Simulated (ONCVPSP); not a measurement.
thorium (Th): one change to an ONCV potential, before and after

ONCVPSP 4.0.1 input, shortened (lines: element, Z, core and valence counts, functional; n l f; lmax; l rc ep ncon nbas qcut; lloc lpopt rc5 dvloc0; l nproj debl; icmod fcfact rcfact), PBE, scalar-relativistic:

```
  Th 90.00   13    4        4      upf
    1    0    2.00
    2    0    2.00
    2    1    6.00
    3    0    2.00
    3    1    6.00
    3    2   10.00
    4    0    2.00
    4    1    6.00
    4    2   10.00
    4    3   14.00
    5    0    2.00
    5    1    6.00
    5    2   10.00
    6    0    2.00
    6    1    6.00
    6    2    2.00
    7    0    2.00
    3
    0    2.55    0.00    4    8    3.80
    1    2.35    0.00    4    8    4.80
    2    4.00    0.00    3    8    3.40
    3    3.50    0.29    4    8    3.10
    4    5    2.05    0.00
    0    2    1.80
    1    2    2.20
    2    2    3.90
    3    1    2.90
    2    0.50    0.80
```

In the f channel the program set the typed energies aside and used -0.140 Ha.

Change: local potential polynomial inside 2.05 bohr (lpopt 5, dvloc0 8 Ha).

Cutoffs: the cutoffs (Ha) at which the residual kinetic energy of the hardest occupied pseudo-wave falls to 1 and 0.1 mHa per electron; they do not see the model core or the augmentation charge, which bear on the density cutoff. Errors are all-electron minus pseudo energies relative to the spin-unpolarised reference configuration.

Problem. What does the change do?

Solution. The potential gets neither clearly harder nor softer (9.0 Ha and 12 Ha → 9.0 Ha and 12 Ha); the errors of the 4 common tests hardly move; the range in which the s phases agree widens (upper end 1.7 → 3.4); neither file shows a bound ghost.

| quantity | base | changed |
| --- | --- | --- |
| cutoff, loose | 9.0 Ha | 9.0 Ha |
| cutoff, tight | 12 Ha | 12 Ha |
| bound ghosts | none | none |
| GHOST(+) flags under 300 eV | s at 56.5 eV, d at 68.3 eV | d at 92.7 eV |
| error for 6s2 6p6 6d2 7s1, meV [ΔE 6.89 eV] | -26 | -26 |
| error for 6s2 6p6 6d2 7s0, meV [ΔE 19.07 eV] | -144 | -144 |
| error for 6s2 6p6 6d1 7s0, meV [ΔE 37.89 eV] | -203 | -203 |
| error for 6s2 6p6 6d2 7s1.5, meV [ΔE 2.81 eV] | -5.7 | -5.7 |
| s: phases at 2.59 bohr within 0.05 rad from the reference energy up to (Ha; the scan ends near 5) | 1.7 | 3.4 |
| p: phases at 2.38 bohr within 0.05 rad from the reference energy up to (Ha; the scan ends near 5) | 4.6 | to the end of the scan |
| d: phases at 4.06 bohr within 0.05 rad from the reference energy up to (Ha; the scan ends near 5) | 0.0 | 0.0 |
| f: phases at 3.56 bohr within 0.05 rad from the reference energy up to (Ha; the scan ends near 5) | 0.0 | 0.0 |
| rms error of d²Exc/dni dnj with the model core, mHa | 1.42 | 1.42 |

Run times: of two timed runs behind this, the shorter took 5.2 s of wall time and the longer 5.3 s, on one thread (processor not recorded).
